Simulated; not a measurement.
Reactions of `BOC(C)F`.

Program: an electronic-structure code. Geometries: PBE0-D4/def2-TZVP. ΔE: electronic, gas phase. CCSD(T)/CBS adds triple-zeta CCSD(T) − MP2 to the extrapolated MP2 energy (def2 sets, frozen cores). This one scheme is used for every species. DFT in def2-TZVPP. One conformer a species, not always the lowest.

| reaction | PBE-D4 (eV) | CCSD/CBS(def2) (eV) | r2SCAN-D4 (eV) |
| --- | --- | --- | --- |
| `BOC(C)F` + `CN[SiH2]Cl` → `BN(C)[SiH2]Cl` + `CC(O)F` | -0.05 | -0.01 | -0.02 |
| `BOC(C)F` + `BF` → `CC(F)BF` + `BO` | -0.42 | -0.39 | -0.39 |
| `BOC(C)F` + `N=C(O)Cl` → `BOC(=N)Cl` + `CC(O)F` | 0.41 | 0.36 | 0.42 |
| `BOC(C)F` → `BOC` + `[CH]F` | 4.51 | 4.36 | 4.63 |
| `BOC(C)F` + `C[NH][Al]([OH])[OH]` → `C[N](C)[Al]([OH])[OH]` + `BOCF` | 0.54 | 0.60 | 0.59 |
| `BOC(C)F` + `OCCO` → `BOCCO` + `CC(O)F` | -0.05 | -0.05 | -0.04 |
| `BOC(C)F` + HCl → `CC(F)Cl` + `BO` | 0.00 | 0.08 | 0.05 |
| `BOC(C)F` + `C[SiH2][SiH2]S` → `B[SiH](S)[SiH2]C` + `CC(O)F` | 1.46 | 1.59 | 1.54 |
| `BOC(C)F` + `FCSS` → `CSSCF` + `BOCF` | 0.18 | 0.25 | 0.23 |
| `BOC(C)F` + `N=CF` → `BC(=N)F` + `CC(O)F` | 1.32 | 1.38 | 1.36 |

Question: Give the CCSD(T)/CBS values in the same order. (An estimate is asked.)

Answer: Computed: -0.03, -0.39, 0.36, 4.38, 0.59, -0.05, 0.06, 1.58, 0.23, 1.38 eV.

Largest T1 diagnostic: 0.018, for `[CH]F`.

Wall-clock times of runs on species here (2 to 14 atoms): PBE-D4/def2-TZVPP single point (24 runs), 0.25 to 11 s each; PBE0-D4/def2-TZVP vibrational analysis (17 runs), 1.5 s to 3.9 min each. They ran on 2 to 4 threads of various AMD EPYC, Arm Neoverse and Intel Xeon processors (where recorded). Some hosts were shared, and the program was a development build.
